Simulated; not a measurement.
The gradient vanishes at this geometry of [Si4]+ (point group Cs).

```xyz
4

Si    -0.1085    -0.1894     1.0460
Si     1.6173     0.3832    -0.4392
Si    -0.4775     1.5897    -0.4399
Si    -1.0312    -1.7834    -0.1669
```
Charge +1, spin multiplicity 2.

A frequency calculation with PBE-D3(BJ)/def2-TZVP, unrestricted follows. What does it show?

First-order saddle, 105i cm⁻¹. Vibrational wavenumbers (cm⁻¹): 105i, 116, 183, 250, 448, 523. The lowest imaginary mode moves mainly Si3, Si2, Si4, Si1. Stepping along it and relaxing lowers the energy by 20.1 kcal/mol: the atoms rearrange to a network that is planar, 5 bonds (2 Si with 2 neighbours, 2 Si with 3 neighbours), and the point group is then D2h (minimum). The finite-difference Hessian keeps the D3 coordination weights fixed. Another start of this set ends 8.75 kcal/mol lower than the final point (planar, 4 bonds (4 Si with 2 neighbours); D2h). At the final point <S²> = 0.76. The multiplicity was held at 2; other spin states were not compared, and one may lie lower.
